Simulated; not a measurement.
`OC[O][SnH3]` + `C=C=CF` → `C=C=[C](F)[SnH3]` + `OCO`  (formal exchange of groups at the Sn–O bond)

Gas-phase electronic energies from the program, PBE0-D4/def2-TZVP geometries. CCSD(T)/CBS adds triple-zeta CCSD(T) − MP2 to the extrapolated MP2 energy (def2 sets, frozen cores). This one scheme is used for every species. def2 core potentials past Kr. For Sn outer-core shells are correlated without core-valence functions, which leaves a few kJ/mol of doubt a bond. Each species was taken in one conformer, which may not be the lowest.

`OC[O][SnH3]`:

Cartesian coordinates in Å:
```
O -1.753 1.187 -1.187
C -0.925 0.738 -0.166
O 0.080 -0.071 -0.694
Sn 1.433 -0.877 0.494
H -2.077 0.412 -1.656
H -0.518 1.646 0.301
H -1.505 0.180 0.592
H 0.601 -1.855 1.620
H 2.408 -1.761 -0.576
H 2.255 0.401 1.271
```

`C=C=CF`:

```xyz
7

C     0.593    1.106    0.439
C     0.008    0.026    0.014
C    -0.614   -1.044   -0.381
F    -0.101   -1.881   -1.298
H     0.440    2.062   -0.052
H     1.261    1.087    1.295
H    -1.585   -1.357   -0.017
```

`C=C=[C](F)[SnH3]`:

```xyz
10

C    -0.330    2.183    0.656
C     0.191    1.174    0.020
C     0.645    0.106   -0.565
F     1.656    0.182   -1.468
Sn   -0.121   -1.858   -0.195
H    -1.170    2.736    0.246
H     0.064    2.511    1.614
H    -0.711   -2.501   -1.659
H    -1.368   -1.698    0.951
H     1.142   -2.835    0.401
```

`OCO`:

```xyz
7

O    -0.067   -0.533   -1.094
C     0.292   -0.195    0.213
O    -0.446    0.877    0.720
H    -0.991   -0.801   -1.087
H     1.363    0.028    0.169
H     0.118   -1.020    0.912
H    -0.268    1.645    0.168
```

```json
{"species": "`OC[O][SnH3]`", "CCSD(T)/CBS(def2) energy (Eh)": "-406.00942"}
{"species": "`C=C=CF`", "CCSD(T)/CBS(def2) energy (Eh)": "-215.66729"}
{"species": "`C=C=[C](F)[SnH3]`", "CCSD(T)/CBS(def2) energy (Eh)": "-430.87317"}
{"species": "`OCO`", "CCSD(T)/CBS(def2) energy (Eh)": "-190.79619"}
```

Task: Work out ΔE.

Result: ΔE = (-430.87317) + (-190.79619) − (-406.00942) − (-215.66729) = 0.00735 Eh = +19.3 kJ/mol.

Largest T1 diagnostic among the species: 0.014.

In def2-TZVPP, CCSD(T) changes the Hartree–Fock value by −13.5 kJ/mol (the triples alone add −1.6 kJ/mol) and MP2 changes it by −15.8 kJ/mol.

Wall times of runs on species here (7 to 10 atoms): PBE0-D4/def2-TZVPP single point (4 runs), 1 to 1.9 s each on 2 to 4 threads; PBE0-D4/def2-TZVP relaxation (4 runs), 6 to 50 s each on 2 to 4 threads; CCSD(T)/def2-TZVPP single point (4 runs), 12 to 83 s each on 2 to 4 threads; PBE0-D4/def2-TZVP vibrational analysis, 62 s on 2 threads. They ran on various AMD EPYC, Arm Neoverse and Intel Xeon processors. The hosts were shared, so the times are rough. The program was a development build.
